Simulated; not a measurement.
Polarisability of the protactinium ion Pa6+, [Hg] 6p5, at imaginary frequency. All-electron calculation, scalar-relativistic Kohn-Sham, LDA (Slater exchange, Perdew-Wang correlation), spin-unpolarised, spherical densities, finite nucleus; Fermi nuclear charge, rms radius 5.6995 fm. Program: a radial shooting solver on a logarithmic mesh with Libxc functionals. Response by self-consistent Sternheimer equations with the Hartree and adiabatic LDA kernel, the relativistic mass of each level held fixed and spin-orbit coupling left out.

| w (hartree) | alpha1(iw) (bohr^3) |
|---|---|
| 0.00266 | 5.069 |
| 0.0143 | 5.068 |
| 0.0360 | 5.065 |
| 0.0697 | 5.055 |
| 0.118 | 5.030 |
| 0.186 | 4.975 |
| 0.280 | 4.860 |
| 0.413 | 4.640 |
| 0.605 | 4.243 |
| 0.892 | 3.599 |
| 1.35 | 2.719 |
| 2.12 | 1.768 |
| 3.59 | 0.9610 |
| 6.94 | 0.3917 |
| 17.5 | 0.09530 |

Static values: alpha1 = 5.069 bohr^3 (0.7511 angstrom^3; uncoupled 8.475). C6 = 29.52, triple-dipole C9 = 106.0 atomic units. One-pole (London) frequency 4 C6 / (3 alpha1^2) = 1.532 hartree, against 3.054 for minus the highest occupied eigenvalue.

Timing: the calculation behind this needed 0.98 s of wall time on one thread (processor not recorded).
